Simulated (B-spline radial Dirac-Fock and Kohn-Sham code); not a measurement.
## Core and valence levels of Th⁸⁹⁺

System: Th⁸⁹⁺, configuration 1s1; nuclear rms radius 5.7848 fm (A = 232).

The run's input, task.json:

```json
{"items": [{
  "Z": 90,
  "q": 89,
  "cfg": [[1, 0, 1]],
  "A": 232,
  "rrms": 5.7848,
  "do": ["binding"]
}]}
```

Command: `python xray_run.py task.json out`

The computed values come from an atomic code on a B-spline grid: Dirac-Fock (average of configuration) total-energy differences with a finite nucleus, the Breit interaction including its frequency dependence, and self-energy and vacuum-polarisation corrections. Correlation energy is missing from these numbers. Energies are counted from the vacuum level.

All terms are in eV, carry their sign (relaxation lowers the binding energy) and add up to the binding energy; ⟨r⟩ is the mean radius of the orbital in the initial state.

```csv
subshell,−ε (Koopmans),relaxation,Breit,self-energy,vacuum polarisation,binding energy,⟨r⟩ (bohr)
1s,125495.8,0.00,0.00,-325.02,78.60,125249.4,0.014
```

For the deepest level, K (1s), the Breit terms make up 0.000 % of the binding energy, QED -0.197 % and orbital relaxation 0.000 %.

Going to the tabulated ground configuration of the next ion removes an electron from K (1s), computed at 125249.4 eV. NIST lists 125250.3 ± 0.7 eV as the ionisation energy of this species (theoretical), +0.94 eV from the computed value.
